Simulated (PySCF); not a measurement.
## Polarisability and C₆ of Pu⁵⁶⁺ (plutonium, charge +56)

[Kr] 4d2, high-spin 3F determinant. All numbers are calculated (PySCF 2.14, scalar relativity by spin-free X2C-1e, in an uncontracted even-tempered set (18 s from 8.3 bohr⁻², ratio 2.5; 14 p from 11 bohr⁻², ratio 2.5; 8 d from 11 bohr⁻², ratio 2.5; 4 f from 44 bohr⁻², ratio 2.7; 3 g from 66 bohr⁻², ratio 2.7)). Coupled (time-dependent) response in atomic units; α is the mean over directions.

| method | mean α (bohr³) | C₆ (like pair) | S(−4) |
| --- | --- | --- | --- |
| UHF | 0.01275 | 0.002425 | 4.546e-05 |

S(−4) is the Cauchy moment in α(ω) = α(0) + S(−4) ω² + …

Spin-orbit coupling is absent.

α(iu) at UHF:

```
u (hartree)  α(iu) (bohr³)
          0        0.01275
       2.00        0.01257
       4.00        0.01207
       8.00        0.01046
       12.0       0.008658
       16.0       0.007099
       20.0       0.005876
       30.0       0.003947
       40.0       0.002920
       60.0       0.001903
        100       0.001093
```

For an ion, C₆ is the dispersion term alone; charge-induced terms of lower order in 1/R come first.

Spin-orbit coupling is strong in this species (close to jj coupling), so the high-spin LS determinant is a model state, not a physical level.
